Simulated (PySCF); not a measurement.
# What settings do to a single point of ReO3F

The sound run of ReO3F (singlet) uses PySCF 2.14.0, RKS BP86, Re def2-SVP with ECP60, O def2-SVP, F def2-SVP; non-relativistic Hamiltonian with scalar-relativistic core potentials where named; density fitting; no spin-orbit coupling, grid (50, 194), threshold 1e-8 Eh and 55 cycles, at the relaxed geometry:

```xyz
5

Re   -0.0035    0.0035   -0.0035
O     1.0054    0.9557    1.0054
O    -0.9557   -1.0054    1.0054
O     1.0054   -1.0054   -0.9557
F    -1.0815    1.0815   -1.0815
```

There Re1 has a Mulliken charge of 1.16 e and the dipole about the centre of mass is 1.21 D. Each run below changes one thing and starts from free metal ions and neutral atoms unless it says otherwise; with 55 cycles, smearing, a level shift and second-order steps follow where DIIS fails, and their cycles count. Energy shifts count from the sound run.

| change | outcome | cycles | energy shift (eV) | largest force component (eV/Å) | charge on Re1 (e) | dipole about the centre of mass (D) |
| --- | --- | --- | --- | --- | --- | --- |
| grid (30, 86) | converged | 10 | -0.19 | 0.15 | 1.16 | 1.20 |
| start from a density of up to 30 smeared cycles (not counted) | converged | 8 | 0.0000 | 0.01 | 1.16 | 1.21 |
| threshold 1e-06 | converged | 8 | 0.0000 | 0.01 | 1.16 | 1.21 |
| O3 put 1.1 Å from Re1, limit 98 cycles | converged | 11 | 34.95 | 115.84 | 0.99 | 4.70 |

(1) How does the run with this change end: charge changed by +5, spin kept, limit 67 cycles?

Unsound on purpose, so not properties of the compound: O3 put 1.1 Å from Re1, limit 98 cycles.

Forces carry noise of the integration grid, about 0.01 to 0.03 eV/Å.

Answers

(1) outcome refused.

Time and hardware: 6 of the runs behind this (PySCF; inputs of 5 atoms) took 2.4 to 15 s of wall time each (median 2.8 s), on 2 threads of Arm Neoverse V1. The hosts were shared with other jobs.
